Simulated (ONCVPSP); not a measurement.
Which change was made? (Cm, ONCV)

curium (Cm), optimised norm-conserving Vanderbilt (ONCV), made with ONCVPSP 4.0.1 (PBE, non-relativistic). Core [Xe] 4f14 5d10, reference 5f7 6s2 6p6 6d1 7s1 7p1. Waves: 6s+7s: rc 2.20 bohr, ncon 3, nbas 6, qcut 5.5 1/bohr, 2 projectors; 6p+7p: rc 2.75 bohr, ncon 4, nbas 8, qcut 5.5 1/bohr, 2 projectors; 6d: rc 3.40 bohr, ncon 4, nbas 8, qcut 3.9 1/bohr, 3 projectors, debl 1.9 Ha; 5f: rc 1.50 bohr, ncon 3, nbas 8, qcut 10.2 1/bohr, local. Local part: the f channel. Core correction: none.

Cutoffs, loose and tight: the cutoffs (Ha) at which the residual kinetic energy of the hardest occupied pseudo-wave falls to 1 and 0.1 mHa per electron. They do not see the model core or the augmentation charge, which bear on the density cutoff. Test errors are all-electron minus pseudo excitation energies from the reference, over the configurations 5f7 6s2 6p6 6d1 7s2 7p0; 5f7 6s2 6p6 6d1 7s1 7p0; 5f7 6s2 6p6 6d1 7s0 7p0; 5f7 6s2 6p6 6d0 7s2 7p0; variants that change the core or the reference have their own tests. The largest error is taken over the tests solved by every variant that gives reliable tests at all, those not shown here included: 5f7 6s2 6p6 6d1 7s0 7p0; 5f7 6s2 6p6 6d1 7s1 7p0; 5f7 6s2 6p6 6d1 7s2 7p0.

The base gives: outcome: generated; cutoff, loose: 45 Ha; cutoff, tight: 49 Ha; bound ghosts: s, p; GHOST(+) flags above zero: d; largest test error (meV): -0.7.

(1) After one change the result is: outcome: generated; cutoff, loose: 62 Ha; cutoff, tight: 71 Ha; bound ghosts: s, p; GHOST(+) flags above zero: s, d; largest test error (meV): -0.6. Which change was it?
A. f: qcut 6.1
B. f: qcut 7.9
C. f: qcut 14.9

Answers

(1) C. The others give: f: qcut 6.1 → outcome: generated; bound ghosts: s, p, d; GHOST(+) flags above zero: s, p, d; largest test error (meV): -1.0 | f: qcut 7.9 → outcome: generated; cutoff, loose: 122 Ha; cutoff, tight: 215 Ha; bound ghosts: s, p; GHOST(+) flags above zero: d; largest test error (meV): -0.7.

Time and hardware: 4 timed runs behind this needed 5.8 to 6.2 s of wall time each, on one thread (processor not recorded).
